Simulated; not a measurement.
Total energies of CH₇AlBFGe (`C[B]([GeH3])[AlH][F]`).

```xyz
12

C    -0.916    1.223   -0.824
B    -0.246    0.045   -0.058
Ge    1.766    0.225    0.413
Al   -1.198   -1.783    0.460
F    -1.805   -1.918    1.998
H    -0.442    2.201   -0.708
H    -0.732    0.934   -1.878
H    -1.999    1.321   -0.730
H     2.495    1.334   -0.375
H     2.559   -1.086    0.232
H     1.859    0.584    1.913
H    -1.342   -3.081   -0.444
```

Charge 0, multiplicity 1. Correlated methods include outer-core shells of Ge, which these sets cover unevenly. Scalar relativity is left out up to krypton. The structure was optimised at the PBE0-D4/def2-TZVP level. It is one conformer, not always the lowest. Basis def2-TZVPP.

RPA on PBE orbitals: Hartree–Fock energy of these orbitals -2483.39200 Eh, correlation -1.44446 Eh (frozen core).

```csv
functional,energy without D4 (Eh),D4 term (kJ/mol)
LDA (SPW92),-2481.00091,–
PBE,-2485.89410,-23.4
revPBE,-2486.28265,-62.8
BLYP,-2486.55845,-49.9
r2SCAN,-2486.43141,-5.9
B97M-V,-2486.09148,–
PBE0,-2485.99073,-20.2
B3LYP,-2486.63728,-37.9
r2SCANh,-2486.41462,-6.4
r2SCAN0,-2486.39107,-7.1
HSE06 (plane-wave form),-2485.97595,-19.0
BHLYP,-2486.46118,-31.8
CAM-B3LYP,-2486.61431,-20.9
LC-ωPBE,-2486.09920,–
ωB97X-V,-2486.27456,–
ωB97M-V,-2486.34517,–
B2PLYP,-2485.94636,–
PBE-QIDH,-2485.55460,–
```

B3LYP takes the VWN-RPA correlation (the form of Gaussian; ORCA's B3LYP/G). HSE06 is the plane-wave form, built on full-range PBE exchange. The double hybrids freeze the cores in their second-order part.

LC-ωPBE has ω = 0.4 bohr⁻¹.

Wall times of runs on this molecule (12 atoms): LC-wPBE/def2-TZVPP single point, 4.4 s; PBE0-D4/def2-TZVPP single point, 6 s; wB97X-V/def2-TZVPP single point, 14 s; wB97M-V/def2-TZVPP single point, 20 s; PBE0-D4/def2-TZVP relaxation, 54 s; PBE0-D4/def2-TZVP vibrational analysis, 4.2 min. They ran on 4 threads of Arm Neoverse V1. The hosts were shared, and the program was a development build.
